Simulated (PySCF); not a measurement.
All values below come from PBE-D3(BJ)/def2-TZVP // BP86-D3(BJ)/def2-SVP in PySCF. All species are isolated molecules in the gas phase. One relaxed conformer stands for a flexible species; it need not be the lowest. 

Reference species: [W(OH)6] (neutral, multiplicity 1).

| Property | Result |
|---|---|
| charge on the central atom (Mulliken) | 1.24 e |
| LUMO | -3.47 eV |
| coordination number | 6 |

Changed species: [W(CH3)6] (6 of 6 OH replaced by CH3; the reference has 0 of 6 OH replaced by CH3).

### Question
What does the change do to the charge on the central atom (Mulliken), LUMO and coordination number?

### Answer
the charge on the central atom (Mulliken) decreases by 0.40 e, to 0.84 e; the LUMO rises by 0.56 eV, to -2.91 eV; the coordination number hardly moves.
